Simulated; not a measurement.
Consider the formal exchange of groups at the Si–S bond: `[NH2][AlH][SiH2]S` + `CSS` → `[NH2][AlH][SiH3]` + `CSSS`.

Gas-phase electronic energies from the program, PBE0-D4/def2-TZVP geometries. CCSD(T)/CBS is the MP2 limit (def2-TZVPP, def2-QZVPP) plus CCSD(T) − MP2 in def2-TZVPP, frozen cores. Functionals use def2-TZVPP. B3LYP here is the variant with VWN-RPA as its local correlation; programs differ in this. One conformer a species, not always the lowest.

```
             level  ΔE (kcal/mol)  difference from CCSD(T)/CBS
           BLYP-D4           12.9                         -4.5
          B3LYP-D4           15.1                         -2.3
        r2SCAN0-D4           17.2                         -0.2
            B2PLYP           16.6                         -0.8
          PBE-QIDH           18.2                          0.8
              PBE0           16.5                         -0.9
             B3LYP           15.6                         -1.8
           r2SCAN0           17.3                         -0.1
       HF/def2-SVP           22.8                          5.4
     CCSD/def2-SVP           20.6                          3.2
  CCSD(T)/def2-SVP           19.9                          2.5
SCS-MP2/def2-TZVPP           18.4                          1.0
   CCSD/def2-TZVPP           19.0                          1.6
     HF/def2-QZVPP           20.1                          2.7
    MP2/def2-QZVPP           18.0                          0.6
      HF/CBS(def2)           20.1                          2.7
       CCSD(T)/CBS           17.4                            0
```

Largest T1 diagnostic among the species: 0.014.

From r2SCAN to r2SCAN0 (25 % exact exchange), in def2-TZVPP and without D4, ΔE moves by +1.6 kcal/mol. Leaving LDA and LC-ωPBE aside and taking each functional with its dispersion term where it has one, the values spread over 5.3 kcal/mol, from BLYP-D4 to PBE-QIDH. At CCSD(T), def2-SVP lies +2.6 kcal/mol from the extrapolated value and def2-TZVPP +0.8 kcal/mol.

CCSD(T)/CBS has its own doubt, a few kJ/mol and more with outer-core shells, so smaller differences from it don't rank the levels.

Wall-clock times of runs on species here (7 to 10 atoms): CCSD(T)/def2-SVP single point (4 runs), 1 to 3.2 s each; PBE0-D4/def2-TZVPP single point (4 runs), 2.2 to 4.5 s each; B3LYP-D4/def2-TZVPP single point (4 runs), 2.9 to 6.5 s each; r2SCAN0-D4/def2-TZVPP single point (4 runs), 3.3 to 7.5 s each; PBE0-D4/def2-TZVP relaxation (4 runs), 13 to 67 s each; PBE0-D4/def2-TZVP vibrational analysis (4 runs), 57 s to 2.7 min each. They ran on 2 threads of various AMD EPYC, Arm Neoverse and Intel Xeon processors (where recorded). Some hosts were shared with other jobs. The program was a development build.
